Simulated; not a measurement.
A set of 12 reactions (substitution), with CCSD(T)/CBS values in kJ/mol:

| reaction | ΔE |
| --- | --- |
| `C[S][Al]([CH3])[Cl]` + `[OH][AlH][SH]` → `C[S][AlH][OH]` + `C[S][AlH][Cl]` | 70.9 |
| `NCCC=O` + HCl → `O=CCCl` + CH₃NH₂ | 38.0 |
| `C=C(Cl)O[SiH3]` + `CCO` → `C=C(Cl)OCC` + `O[SiH3]` | -13.6 |
| `CCNCF` + `OCCCF` → `FCCCOCF` + `CCN` | 9.9 |
| `C=COCCCC` + `[F][GaH][SeH]` → `C[Se][GaH][F]` + `C=COCCC` | 4.6 |
| `BC(C)O[SiH3]` + HBr → `BC(C)Br` + `O[SiH3]` | -70.4 |
| `S/C=C1/BN1` + H–F → `F/C=C1/BN1` + H₂S | 56.6 |
| `CCCCCCCC=O` + H₂S → `CCCCCCCS` + `C=O` | 43.9 |
| `BCCI` + HCl → `BCCCl` + HI | 21.7 |
| `CC(Cl)[SiH2]N` + NH₃ → `CC(N)[SiH2]N` + HCl | 27.0 |
| `CCSSC` + `[OH][AlH2]` → `C[O][AlH2]` + `CSSC` | 68.0 |
| `BC=C=C=C` + H–F → `C=C=C=CF` + BH₃ | 135.8 |

Isolated molecules relaxed with PBE0-D4/def2-TZVP; ΔE leaves out vibrations. CCSD(T)/CBS is the MP2 limit (def2-TZVPP, def2-QZVPP) plus CCSD(T) − MP2 in def2-TZVPP, frozen cores. This one scheme is used for every species. Double bonds are as drawn, so ΔE can hold a change between cis and trans. Functionals use def2-TZVPP. B3LYP here is the variant with VWN-RPA as its local correlation; programs differ in this. Elements past krypton have def2 core potentials. For Br, Ga, I, Se outer-core shells are correlated without core-valence functions, which leaves a few kJ/mol of doubt a bond. Scalar relativity is left out up to krypton. Each species was taken in one conformer, which may not be the lowest. Close contacts that the SMILES don't draw, and that count in the energies: Br···B 2.28 Å in `BC(C)Br`.

Q: Give the mean, mean absolute and largest difference (level minus CCSD(T)/CBS, kJ/mol) for: PBE-D4, B3LYP-D4, ωB97X-V, ωB97M-V, B2PLYP, PBE, r2SCAN, PBE0, HF/def2-TZVPP, SCS-MP2/def2-TZVPP, CCSD(T)/def2-TZVPP, HF/def2-QZVPP, SCS-MP2/def2-QZVPP, MP2/CBS(def2). (Estimate.)

A: The calculation gave: 
| level | mean | mean absolute | largest |
| --- | --- | --- | --- |
| PBE-D4 | -3.9 | 4.7 | -11.3 |
| B3LYP-D4 | -3.5 | 5.8 | -13.8 |
| ωB97X-V | -3.6 | 7.1 | -19.2 |
| ωB97M-V | -2.6 | 5.0 | -13.3 |
| B2PLYP | -3.4 | 4.3 | -11.6 |
| PBE | -5.4 | 6.3 | -16.0 |
| r2SCAN | -3.4 | 5.2 | -14.3 |
| PBE0 | -3.4 | 4.6 | -10.7 |
| HF/def2-TZVPP | -4.9 | 11.1 | 29.4 |
| SCS-MP2/def2-TZVPP | -1.4 | 1.6 | -4.7 |
| CCSD(T)/def2-TZVPP | -1.5 | 2.9 | -6.2 |
| HF/def2-QZVPP | -4.8 | 11.3 | 30.2 |
| SCS-MP2/def2-QZVPP | -0.5 | 1.2 | 2.7 |
| MP2/CBS(def2) | 2.8 | 5.4 | 15.8 |

The largest T1 diagnostic in the set is 0.015, for `C=O` (customary mark 0.02).

CCSD(T)/CBS is a level of theory with its own doubt, and the functionals carry their triple-zeta basis error, so these figures describe this set and don't rank the functionals.

Wall-clock times of runs on species here (2 to 25 atoms): PBE-D4/def2-TZVPP single point (43 runs), 0.2 to 11 s each on 2 to 4 threads, plus one NVIDIA H100 GPU for 6 of the runs; B97M-V/def2-TZVPP single point (33 runs), 0.45 to 25 s each on 2 to 4 threads, plus one NVIDIA H100 GPU for 2 of the runs; MP2/def2-QZVPP single point (33 runs), 4.3 to 77 s each on 2 to 4 threads, plus one NVIDIA H100 GPU for 6 of the runs; PBE0-D4/def2-TZVP vibrational analysis (31 runs), 1.2 s to 9.3 min each on 2 to 4 threads. They ran on various AMD EPYC, Arm Neoverse and Intel Xeon processors (where recorded). Some hosts and some GPUs were shared with other jobs. The program was a development build.
